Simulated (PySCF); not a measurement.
This PySCF input asks for the NMR shieldings of SMILES O=C=[N][Ge]([Cl])([Cl])[Cl], CCl₃GeNO; the geometry comes from PBE0-D3(BJ)/def2-SVP.

```python
import basis_set_exchange as bse
import numpy as np
from pyscf import gto, dft
from pyscf.prop import nmr

atoms = """
Ge   -0.017458   -0.028550   -0.973321
N    -0.013343    0.192550    0.788640
C     0.061174    0.075501    1.980655
O     0.124801   -0.011954    3.138891
Cl    1.981761   -0.106183   -1.683716
Cl   -1.009104    1.610730   -1.880700
Cl   -1.035972   -1.834114   -1.438998
"""
names = {"Ge": "pcSseg-2", "N": "pcSseg-1", "C": "pcSseg-1", "O": "pcSseg-1", "Cl": "pcSseg-1"}
basis = {el: gto.basis.parse(bse.get_basis(n, elements=[el], fmt="nwchem")) for el, n in names.items()}
mol = gto.M(atom=atoms, basis=basis, charge=0, verbose=0)
mf = dft.RKS(mol, xc="PBE0")
mf.grids.level = 2
mf.grids.alignment = dft.numint.BLKSIZE   # the property module wants whole blocks of grid points
mf.conv_tol = 1e-9
mf.kernel()

calc = nmr.RKS(mf)   # GIAO
C = mf.mo_coeff
Co = C[:, mf.mo_occ > 0]
resp = mf.gen_response(singlet=True, hermi=2)
def vind(x):   # induced exchange potential for any number of trial vectors
    d = np.einsum("pi,xij,qj->xpq", C, 2 * x.reshape(-1, C.shape[1], Co.shape[1]), Co, optimize=True)
    return np.einsum("xpq,pi,qj->xij", resp(d - d.transpose(0, 2, 1)), C, Co, optimize=True).ravel()
mo1, _ = nmr.rhf.solve_mo1(calc, with_cphf=vind)
sigma = calc.kernel(mo1)
for i, s in enumerate(sigma):   # ppm
    print("%2d %-2s %9.2f" % (i, mol.atom_pure_symbol(i), np.trace(s) / 3))
```

Question: What are the results?

Answer: 
```
 0 Ge   1320.81
 1 N     204.83
 2 C      60.09
 3 O     182.88
 4 Cl    763.04
 5 Cl    770.38
 6 Cl    761.03
```

These numbers come from an equivalent density-fitted implementation of the same equations, which agrees with the script to about 0.01 ppm for H and up to a few tenths of a ppm for heavy atoms, so last digits may differ.

Relativistic effects, spin–orbit coupling among them, are left out; they matter for Ge and for the light atoms bonded to it.

Size and cost of the density-fitted run: 186 basis functions, 69 s wall time on 1 thread of an AMD EPYC, shared host; peak memory 1.1 GiB.
